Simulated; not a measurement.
Someone proposes this structure and relaxes it. H9Si4 (intended: SMILES [SiH3][Si]([SiH3])[SiH3]), bond Si3-H10 stretched by 0.5 A.

```xyz
13

Si    -0.6110     2.1747    -0.1036
Si     0.0519    -0.0100    -0.4924
Si     2.1735    -0.5386     0.2677
Si    -1.5717    -1.6586    -0.3623
H     -0.0660     3.0884    -1.1155
H     -0.1820     2.7196     1.1909
H     -2.0700     2.3243    -0.1448
H      3.1935     0.2330    -0.4506
H      2.4824    -1.9568     0.0644
H      2.5034    -0.1800     2.1769
H     -1.1462    -2.8311     0.4095
H     -1.9330    -2.1616    -1.6916
H     -2.8242    -1.2033     0.2508
```
Charge 0, spin multiplicity 2.

### Question
What does the optimisation end at, by PBE/def2-TZVP, unrestricted as run?

### Answer
After 46 energy evaluations the energy has fallen by 105.2 kJ/mol and the intended bonds are there. Against the start: Newly counted as bonds: Si3–H10 (1.97 → 1.50 Å). The end point (C3v): minimum.

Final geometry:
Distances (Å): Si1–Si2 2.336, Si1–H5 1.497, Si1–H6 1.500, Si1–H7 1.497, Si2–Si3 2.336, Si2–Si4 2.336, Si3–H8 1.497, Si3–H9 1.497, Si3–H10 1.500, Si4–H11 1.497, Si4–H12 1.497, Si4–H13 1.500; angles (°): Si2–Si1–H5 109.7, Si2–Si1–H6 112.1, Si2–Si1–H7 109.7, H5–Si1–H6 108.2, H5–Si1–H7 108.9, H6–Si1–H7 108.2, Si1–Si2–Si3 116.2, Si1–Si2–Si4 116.3, Si3–Si2–Si4 116.2, Si2–Si3–H8 109.7, Si2–Si3–H9 109.8, Si2–Si3–H10 112.1, H8–Si3–H9 108.9, H8–Si3–H10 108.2, H9–Si3–H10 108.2, Si2–Si4–H11 109.7, Si2–Si4–H12 109.7, Si2–Si4–H13 112.1, H11–Si4–H12 108.9, H11–Si4–H13 108.2, H12–Si4–H13 108.2.

At the end point <S²> = 0.75. Bonds are judged by distance (1.2 times the sum of covalent radii, 1.32 for bridging hydrogen, 1.5 where pieces are held stiffly; atoms across a flat four-ring of two O, N, S or halogen bridges, and doubly bridged s-block atoms, are not joined).
